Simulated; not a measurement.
Question: Pa11+, 80 electrons, occupied as [Hg]. Calculated with a radial shooting solver on a logarithmic mesh with Libxc functionals: Dirac Kohn-Sham, BLYP, spin-unpolarised, spherical densities, finite nucleus; Fermi nuclear charge, rms radius 5.6995 fm. Some entries of the table are withheld. Estimate them.

| orbital | occ. | eigenvalue (eV) | <r> (bohr) |
|---|---|---|---|
| 1s1/2 | 2 | (1) | 0.01388 |
| 2s1/2 | 2 | -21110.75 | 0.05750 |
| 2p1/2 | 2 | -20375.48 | (2) |
| 2p3/2 | 4 | -16749.47 | (3) |
| 3s1/2 | 2 | -5427.248 | 0.1496 |
| 3p1/2 | 2 | -5088.505 | 0.1406 |
| 3p3/2 | 4 | -4255.510 | 0.1588 |
| 3d3/2 | 4 | -3709.180 | (4) |
| 3d5/2 | 6 | -3539.129 | (5) |
| 4s1/2 | 2 | -1489.582 | 0.3257 |
| 4p1/2 | 2 | -1336.628 | 0.3241 |
| 4p3/2 | 4 | -1120.447 | 0.3603 |
| 4d3/2 | 4 | -874.1078 | 0.3576 |
| 4d5/2 | 6 | -834.1876 | 0.3685 |
| 4f5/2 | 6 | (6) | 0.3589 |
| 4f7/2 | 8 | (7) | 0.3643 |
| 5s1/2 | 2 | -447.7419 | 0.6793 |
| 5p1/2 | 2 | -388.4205 | (8) |
| 5p3/2 | 4 | -337.0311 | (9) |
| 5d3/2 | 4 | -248.7299 | 0.8657 |
| 5d5/2 | 6 | -240.8106 | 0.8899 |
| 6s1/2 | 2 | -182.7462 | 1.356 |

Answer: 
(1) 1s1/2 eigenvalue (eV): -112799.0
(2) 2p1/2 <r> (bohr): 0.04660
(3) 2p3/2 <r> (bohr): 0.05669
(4) 3d3/2 <r> (bohr): 0.1370
(5) 3d5/2 <r> (bohr): 0.1424
(6) 4f5/2 eigenvalue (eV): -510.8102
(7) 4f7/2 eigenvalue (eV): -500.4992
(8) 5p1/2 <r> (bohr): 0.7062
(9) 5p3/2 <r> (bohr): 0.7813

The calculation behind this took 0.17 s (wall time) on one thread (processor not recorded).
